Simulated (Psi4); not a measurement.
H2BO2, charge +1, singlet, at a GFN2-xTB geometry (a state made from the parent by changing its charge). Base run: Psi4 1.11 with MP2/cc-pVDZ.

The Psi4 input:
```
memory 2 GB

molecule {
1 1
O     1.14874976    0.11439315   -0.40506239
B     0.00000000    0.00000000   -0.00000000
O    -1.14874976   -0.11439315    0.40506239
H     2.04754253    0.12724680   -0.72918209
H    -2.04754253   -0.12724680    0.72918209
}

set {
  basis cc-pvdz
  freeze_core true
}

energy('mp2')
print_variables()
```

Each row names what was changed in the base input (with any setting that the change needs).

| change | basis functions | E (Eh) | MP2 correlation (Eh) |
|---|---|---|---|
| base | 52 | -175.81717 | -0.42999 |
| basis = 6-31G | 31 | -175.59499 | -0.28140 |
| basis = 3-21G | 31 | -174.70074 | -0.27769 |
| basis = def2-SV(P) | … | … | … |
| basis = 6-31G* | … | … | … |
| basis = def2-SVP | 52 | -175.68215 | -0.42980 |
| basis = 6-311++G** | 80 | -175.89307 | -0.46168 |
| basis = aug-pcseg-1 | 87 | -175.78226 | -0.44237 |
| basis = 6-311+G(2d,p) | … | … | … |
| basis = def2-TZVP | 105 | -175.99195 | -0.53395 |
| basis = def2-TZVPD | … | … | … |
| basis = def2-QZVP | 231 | -176.05245 | -0.58306 |
| basis = def2-QZVPP | 231 | -176.05245 | -0.58306 |

Problem. Some entries are withheld; supply them.

Solution. 
- basis = def2-SV(P), basis functions: 46
- basis = def2-SV(P), E (Eh): -175.64920
- basis = def2-SV(P), MP2 correlation (Eh): -0.42178
- basis = 6-31G*, basis functions: 49
- basis = 6-31G*, E (Eh): -175.78524
- basis = 6-31G*, MP2 correlation (Eh): -0.41240
- basis = 6-311+G(2d,p), basis functions: 93
- basis = 6-311+G(2d,p), E (Eh): -175.93263
- basis = 6-311+G(2d,p), MP2 correlation (Eh): -0.49391
- basis = def2-TZVPD, basis functions: 135
- basis = def2-TZVPD, E (Eh): -175.99504
- basis = def2-TZVPD, MP2 correlation (Eh): -0.53642

Totals compare only among sets that treat the same electrons; sets with core potentials leave the core out.
